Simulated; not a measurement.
Species: C3H5O, net charge -1, singlet state. It need not be the lowest isomer of its formula. Whether it binds its extra electron was not tested at this geometry. 
Geometry from a B3LYP-D3(BJ)/def2-TZVP optimisation:
```
C
C 1 1.3784
O 2 1.2686 1 129.79
H 1 1.0870 2 118.29 3 -180.00
H 2 1.1244 3 117.36 1 -180.00
C 1 1.5005 4 119.27 2 180.00
H 6 1.0935 1 108.31 4 -180.00
H 6 1.1035 7 107.24 1 123.35
H 6 1.1035 7 107.24 8 113.30
```
Charge -1, spin multiplicity 1.

Basis-set convergence of Hartree-Fock and CCSD(T) correlation energies (hartree) with the program. Valence correlation only, unless marked. Spin-orbit coupling is left out. Non-relativistic.

| basis | functions | E(HF) | E(corr, CCSD(T)) | rough core time |
|---|---|---|---|---|
| aug-cc-pVDZ | 137 | -191.36713 | -0.70400 | 27 s |
| aug-cc-pVTZ | 299 | [?] | [?] | 4 min |

Problem. Some entries are withheld; supply them.

Solution. 
- aug-cc-pVTZ, E(HF): -191.41284
- aug-cc-pVTZ, E(corr, CCSD(T)): -0.83115
